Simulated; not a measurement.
cis-Mn(CN)2(en)2 (C₆H₁₆MnN₆). The state is a quartet with charge 0. Geometry PBE-D4/def2-SVP; atoms count from 1.

Cartesian coordinates in Å:
```
Mn -0.002 0.004 -0.003
C -0.356 1.505 -1.240
N -0.571 2.396 -1.992
C 0.354 -1.501 1.232
N 0.569 -2.402 1.974
N 2.311 0.511 -0.050
C 2.398 1.698 0.806
C 1.507 1.524 2.037
N 0.097 1.367 1.633
H 2.836 -0.278 0.348
H 2.683 0.708 -0.986
H 3.435 1.934 1.143
H 2.038 2.566 0.213
H 1.797 0.599 2.579
H 1.657 2.385 2.727
H -0.303 2.275 1.358
H -0.451 1.007 2.424
N -2.314 -0.495 0.039
C -2.527 -1.139 -1.261
C -1.375 -2.096 -1.566
N -0.099 -1.358 -1.637
H -2.507 -1.141 0.815
H -2.921 0.326 0.143
H -3.488 -1.700 -1.331
H -2.553 -0.339 -2.030
H -1.278 -2.839 -0.747
H -1.595 -2.651 -2.506
H -0.028 -0.844 -2.527
H 0.686 -2.020 -1.590
```

Single mean-field runs in def2-TZVP are fitted with def2-universal-jkfit. The name describes the sextet; other states may take another shape. At PBE0-D4/def2-TZVP a sextet of charge 0 lies 0.82 eV below the quartet, each at its own geometry.

**Question.** Estimate the Mulliken populations from the PBE0/def2-TZVP orbitals of the program.

**Answer.** 
| atom | charge (e) | spin (α − β) | d electrons |
| --- | --- | --- | --- |
| Mn1 | 0.44 | 3.15 | 5.62 |
| C2 | -0.46 | -0.10 | – |
| N3 | -0.12 | 0.04 | – |
| C4 | -0.46 | -0.10 | – |
| N5 | -0.12 | 0.03 | – |
| N6 | -0.50 | 0.01 | – |
| C7 | -0.15 | 0.00 | – |
| C8 | -0.16 | 0.00 | – |
| N9 | -0.43 | -0.03 | – |
| H10 | 0.25 | 0.00 | – |
| H11 | 0.25 | 0.00 | – |
| H12 | 0.13 | 0.00 | – |
| H13 | 0.15 | 0.00 | – |
| H14 | 0.16 | 0.00 | – |
| H15 | 0.13 | 0.00 | – |
| H16 | 0.26 | 0.00 | – |
| H17 | 0.26 | 0.00 | – |
| N18 | -0.50 | 0.01 | – |
| C19 | -0.15 | 0.00 | – |
| C20 | -0.16 | 0.00 | – |
| N21 | -0.43 | -0.03 | – |
| H22 | 0.25 | 0.00 | – |
| H23 | 0.25 | 0.00 | – |
| H24 | 0.13 | 0.00 | – |
| H25 | 0.15 | 0.00 | – |
| H26 | 0.16 | 0.00 | – |
| H27 | 0.13 | 0.00 | – |
| H28 | 0.26 | 0.00 | – |
| H29 | 0.26 | 0.00 | – |
Mulliken values depend strongly on the basis.

**Question.** Where does the spin sit?

**Answer.** Summed by element: Mn 3.15, C -0.18, N 0.02, H 0.01, of 3 unpaired in all. Largest on single atoms: Mn1 3.15, C4 -0.10, C2 -0.10.

**Question.** And the Mayer bond orders between heavy atoms (over 0.3)?

**Answer.** Mn1–C2 0.70 (1.98 Å); Mn1–C4 0.70 (1.98 Å); Mn1–N9 0.41 (2.13 Å); Mn1–N21 0.41 (2.13 Å); C2–N3 2.94 (1.19 Å); C4–N5 2.94 (1.19 Å); N6–C7 0.99 (1.47 Å); C7–C8 1.02 (1.53 Å); C8–N9 0.97 (1.48 Å); N18–C19 0.99 (1.47 Å); C19–C20 1.02 (1.53 Å); C20–N21 0.97 (1.48 Å).
